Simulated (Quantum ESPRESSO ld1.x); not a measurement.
Input file for ld1.x (Quantum ESPRESSO 7.5):

```
 &input
    zed=101.0,
    iswitch=1,
    rel=1,
    dft='PBE',
    config='[Rn] 5f13 7p1',
    dx=0.01,
    rmax=200,
    verbosity='high',
    prefix='ld1',
    max_out_wfc=37,
    file_charge='ld1.rho',
 /
```

Command: `OMP_NUM_THREADS=1 ld1.x < ld1.in > ld1.out`

It prints (banner and zero overlaps left out):

```
     Program LD1 v.7.5 starts

     --------------------------- All-electron run ----------------------------

     scalar relativistic calculation

     atomic number is101.00
     dft =PBE   lsd =0 sic =0 latt =0  beta=0.20 tr2=1.0E-14
     Exchange-correlation= PBE
                           (   1   4   3   4   0   0   0)
     mesh =1793 r(mesh) = 201.31674 a.u. xmin = -8.00 dx = 0.01000
     1 Ry =  13.60569312 eV, c = 137.03599908

     n l     nl                  e(Ry)          e(Ha)          e(eV)
     1 0     1S 1( 2.00)  -10782.364576355   -5391.182288177-146701.5435661
     2 0     2S 1( 2.00)   -2092.437256843   -1046.218628421 -28469.0591957
     2 1     2P 1( 6.00)   -1668.651629227    -834.325814613 -22703.1619964
     3 0     3S 1( 2.00)    -543.794760411    -271.897380206  -7398.7046320
     3 1     3P 1( 6.00)    -428.789840625    -214.394920312  -5833.9829858
     4 0     4S 1( 2.00)    -146.099366306     -73.049683153  -1987.7831434
     4 1     4P 1( 6.00)    -108.753635481     -54.376817740  -1479.6685904
     3 2     3D 1(10.00)    -344.284148233    -172.142074116  -4684.2244680
     5 0     5S 1( 2.00)     -34.106488750     -17.053244375   -464.0424194
     5 1     5P 1( 6.00)     -22.117570731     -11.058785365   -300.9248800
     4 2     4D 1(10.00)     -76.547903134     -38.273951567  -1041.4872793
     6 0     6S 1( 2.00)      -5.210422599      -2.605211300    -70.8914109
     5 2     5D 1(10.00)     -11.044680246      -5.522340123   -150.2705301
     4 3     4F 1(14.00)     -44.186835433     -22.093417717   -601.1925230
     6 1     6P 1( 6.00)      -2.504387345      -1.252193673    -34.0739257
     5 3     5F 1(13.00)      -1.042260523      -0.521130261    -14.1806768
     7 1     7P 1( 1.00)      -0.448719404      -0.224359702     -6.1051385

     final scf error:  7.0E-15 reached in  36 iterations

     Etot =  -71307.181454 Ry,  -35653.590727 Ha, -970183.628332 eV

     Ekin =   88186.673179 Ry,   44093.336590 Ha, 1199840.812812 eV
     Encl = -184481.293043 Ry,  -92240.646522 Ha,-2509995.860080 eV
     Eh   =   26110.045376 Ry,   13055.022688 Ha,  355245.264813 eV
     Exc  =   -1122.606966 Ry,    -561.303483 Ha,  -15273.845877 eV
```

Run on one thread of a shared host, so times are rough (Intel(R) Xeon(R) Processor @ 2.60GHz): 0.73 s of CPU time, 0.75 s wall, 36 iterations on 1793 mesh points.
